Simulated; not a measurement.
The structure below was handed to an optimiser as a first guess. HfF2(OH)2, start shape: square pyramidal with the centre at the apex.

```xyz
7

Hf     0.3321     0.4383     0.9341
F      2.4895     0.4383    -0.0719
F      0.3321     2.5956    -0.0719
O     -1.9089     0.4383    -0.1109
H     -1.9089     0.4383    -1.0809
O      0.3321    -1.8028    -0.1109
H      0.3321    -2.5459     0.5126
```
Charge 0, spin multiplicity 1.

Task: Describe the outcome of relaxing it with B3LYP (VWN5)/def2-TZVP with def2 ECPs, restricted.

Result: After 19 energy evaluations the energy has fallen by 217.5 kcal/mol and the intended bonds are there, in a shape that is tetrahedral. The end point (C2v): minimum.

Final distances Hf1–F2 1.927 Å, Hf1–F3 1.927 Å, Hf1–O4 1.923 Å, Hf1–O6 1.923 Å; angles at Hf1 108, 109, 109, 109, 109, 112°.

Spin–orbit coupling is left out, which matters for heavy atoms. Bonds are judged by distance (1.2 times the sum of covalent radii, 1.32 for bridging hydrogen, 1.5 where pieces are held stiffly; atoms across a flat four-ring of two O, N, S or halogen bridges, and doubly bridged s-block atoms, are not joined).
